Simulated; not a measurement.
The numbers below are computed, except where a source is named.
The berkelium anion Bk- inside a hard spherical wall (all orbitals vanish at R), configuration held at [Rn] 5f10 7s2 and not refilled when levels cross. Code: a radial shooting solver on a logarithmic mesh with Libxc functionals. Model: scalar-relativistic Kohn-Sham, PBE, spin-polarised, spherical densities, point nucleus; open shells are filled with parallel spins first (spin-orbit coupling, left out, can overturn this in heavy ions). Eigenvalues in eV for spin up, with the zero of energy where the potential of the charges vanishes at infinity; a dash marks a level that is unbound or too diffuse for the functional's potential to be trusted. A positive occupied level is held by the wall or, in an anion where self-interaction has pushed it up, behind a barrier. The pressure on the wall is -dE/dV.

[
 {"R (bohr)": "12", "E (hartree)": "-32077.4956", "kinetic (hartree)": "38747.554", "e(6s)": "-48.143", "e(6p)": "-17.600", "e(7s)": "0.702", "e(5f)": "2.791", "e(7p, empty)": "2.842", "e(6d, empty)": "3.644", "pressure (GPa)": "0.107"},
 {"R (bohr)": "10", "E (hartree)": "-32077.4782", "kinetic (hartree)": "38747.561", "e(6s)": "-46.888", "e(6p)": "-16.426", "e(7s)": "1.360", "e(5f)": "4.039", "e(7p, empty)": "3.786", "e(6d, empty)": "4.568", "pressure (GPa)": "0.288"},
 {"R (bohr)": "6", "E (hartree)": "-32077.2754", "kinetic (hartree)": "38748.233", "e(6s)": "-42.394", "e(6p)": "-12.191", "e(7s)": "5.635", "e(5f)": "8.488", "e(7p, empty)": "10.931", "e(6d, empty)": "9.257", "pressure (GPa)": "10.2"},
 {"R (bohr)": "3.5", "E (hartree)": "-32075.1655", "kinetic (hartree)": "38756.493", "e(6s)": "-29.478", "e(6p)": "-0.197", "e(7s)": "31.527", "e(5f)": "22.290", "e(7p, empty)": "49.818", "e(6d, empty)": "26.508", "pressure (GPa)": "584"},
 {"R (bohr)": "3", "E (hartree)": "-32072.7369", "kinetic (hartree)": "38766.042", "e(6s)": "-20.919", "e(6p)": "8.804", "e(7s)": "54.599", "e(5f)": "32.102", "e(7p, empty)": "80.522", "e(6d, empty)": "39.645", "pressure (GPa)": "1910"},
 {"R (bohr)": "2", "E (hartree)": "-32047.4489", "kinetic (hartree)": "38855.503", "e(6s)": "34.036", "e(6p)": "76.992", "e(7s)": "226.10", "e(5f)": "89.653", "e(7p, empty)": "285.76", "e(6d, empty)": "134.79", "pressure (GPa)": "38700"},
 {"R (bohr)": "1.5", "E (hartree)": "-31973.4980", "kinetic (hartree)": "39099.389", "e(6s)": "164.97", "e(6p)": "242.94", "e(7s)": "580.64", "e(5f)": "191.17", "e(7p, empty)": "683.69", "e(6d, empty)": "341.36", "pressure (GPa)": "305000"}
]

Timing: 7 timed runs behind this took 0.44 to 0.83 s of wall time each (median 0.47 s), on one thread (processor not recorded).
